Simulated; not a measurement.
Input (PBE-QIDH/def2-TZVPD):

Input:
```yaml
crystal:
  periodic: [false, false, false]
  atoms:
    - {symbol: Si, position_ang: [0.10725614, -0.16236848, 0.52794214]}
    - {symbol: F, position_ang: [-0.37054100, 1.41778715, 0.20037954]}
    - {symbol: F, position_ang: [1.30399675, -0.24843199, -0.65226300]}
    - {symbol: F, position_ang: [-1.10029864, -0.91678197, -0.36935988]}
basis:
  gaussian:
    orbitals: def2-TZVPD
hamiltonian:
  xc: {name: PBE-QIDH}
total_charge: -1
magnetization: {spin_polarized: false}
correlation: {electrons: outside_noble_gas}
```

End of the output:

```
integrals: 0.19 GiB planned
1027 factors; integrals over basis functions are off by at most 8.2e-4 eV
mean field: 0.66 GiB planned
mean field evaluation 1: about -16014.5523 eV, gradient 1.5e1 eV
mean field evaluation 2: about -16014.6553 eV, gradient 1.6e1 eV
mean field evaluation 4: about -16015.1863 eV, gradient 2.6e0 eV
mean field evaluation 8: about -16015.1982 eV, gradient 3.0e-2 eV
mean field evaluation 16: about -16015.1982 eV, gradient 2.0e-6 eV
mean field -16015.19823715 eV, -588.5476797239 hartree, gradient 3.4e-6 eV, S^2 0.000000; 0 other end points of the search recorded, 0 dependent functions left out
8 core orbitals not correlated
reference -16015.19825224 eV, -588.5476802786 hartree; 13, 13 occupied and 142, 142 virtual orbitals, 1027 factors
second order -26.65472407 eV of doubles, -0.00000000 eV of singles
Total energy: -16024.08316027 eV, -588.8741946261 hartree
```
